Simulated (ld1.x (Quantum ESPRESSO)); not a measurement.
**Scattering properties, RRKJ potential for Ac**

- Element: actinium (Ac)
- Generator: ld1.x (Quantum ESPRESSO) 7.5
- Type: norm-conserving RRKJ (Kleinman–Bylander form)
- Functional: PBE
- Relativity: scalar-relativistic
- Frozen core: [Xe] 4f14 5d10
- Valence charge: 11
- Reference configuration: 6s2 6p6 6d1 7s2 7p0
- Partial waves: 6s (bound): rc 1.98 bohr; 6p (bound): rc 2.55 bohr; 5f channel at -0.05 Ry: rc 2.85 bohr; 6d (bound): rc 2.85 bohr
- Local potential: the d channel
- Core correction: a·sin(br)/r model core, default radius (core density twice the valence density)
- rho0: 0.001

Occupied shells without a wave of their own: 7s. They enter only through the test configuration that unscreens the potential, and ld1.x also counts them in the model core charge.

The phase is arctan(r·u′/u) with u = r·R(r), unwrapped; energies in Ry, scanned from -5 to 5 Ry. A pole is an energy at which the radial function vanishes at the test radius. The pseudo phase is shifted by a multiple of π to meet the all-electron one at the reference energy, and phase errors are pseudo minus all-electron; the curves can meet again beyond the range given. Levels narrower than the energy grid can be missing from the lists of poles.

Question: For each channel, where are the poles, and over which energies does the pseudopotential scatter like the atom?

Answer:

| channel | radius (bohr) | reference energy (Ry) | poles, all-electron | poles, pseudo | unbroken range about the reference energy with phases within 0.05 rad | phase error 1 Ry above the reference energy (rad) |
| --- | --- | --- | --- | --- | --- | --- |
| s | 3.10 | -2.98 | -2.89, 2.75 | -2.89, 1.28, 4.75 | below -0.5 | -0.001 |
| p | 3.10 | -1.48 | -1.17, 4.46 | -1.17, 3.79 | below 0.8 | -0.002 |
| d | 3.10 | -0.17 | 1.02 | 1.00 | below 2.5 | -0.004 |
| f | 3.10 | -0.05 | 0.23, 4.08 | 0.25 | below 0.8 | +0.061 |

The potential misses its own reference levels by up to 0.3 eV. ld1.x takes every shell without a wave as core, so the model core holds the 7s electrons as well and exchange and correlation see them twice. This cancels in the reference configuration, but the file is broken for other ones, and its errors say nothing about a proper core correction.

Phases in the f channel:

```json
{"E (Ry)": "-5.00", "all-electron": "1.431", "pseudo": "1.431"}
{"E (Ry)": "-4.48", "all-electron": "1.423", "pseudo": "1.424"}
{"E (Ry)": "-3.96", "all-electron": "1.415", "pseudo": "1.415"}
{"E (Ry)": "-3.44", "all-electron": "1.404", "pseudo": "1.405"}
{"E (Ry)": "-2.92", "all-electron": "1.391", "pseudo": "1.391"}
{"E (Ry)": "-2.40", "all-electron": "1.374", "pseudo": "1.375"}
{"E (Ry)": "-1.88", "all-electron": "1.351", "pseudo": "1.352"}
{"E (Ry)": "-1.36", "all-electron": "1.315", "pseudo": "1.318"}
{"E (Ry)": "-0.84", "all-electron": "1.248", "pseudo": "1.253"}
{"E (Ry)": "-0.32", "all-electron": "0.997", "pseudo": "1.005"}
{"E (Ry)": "0.20", "all-electron": "-1.534", "pseudo": "-1.521"}
{"E (Ry)": "0.72", "all-electron": "-1.827", "pseudo": "-1.789"}
{"E (Ry)": "1.24", "all-electron": "-2.069", "pseudo": "-1.945"}
{"E (Ry)": "1.76", "all-electron": "-2.856", "pseudo": "-2.235"}
{"E (Ry)": "2.28", "all-electron": "-4.144", "pseudo": "-3.108"}
{"E (Ry)": "2.80", "all-electron": "-4.488", "pseudo": "-4.089"}
{"E (Ry)": "3.32", "all-electron": "-4.615", "pseudo": "-4.407"}
{"E (Ry)": "3.84", "all-electron": "-4.687", "pseudo": "-4.537"}
{"E (Ry)": "4.36", "all-electron": "-4.739", "pseudo": "-4.607"}
{"E (Ry)": "4.88", "all-electron": "-4.788", "pseudo": "-4.653"}
```

Timing: the run behind this took 3.1 s (wall time) on one thread (processor not recorded).
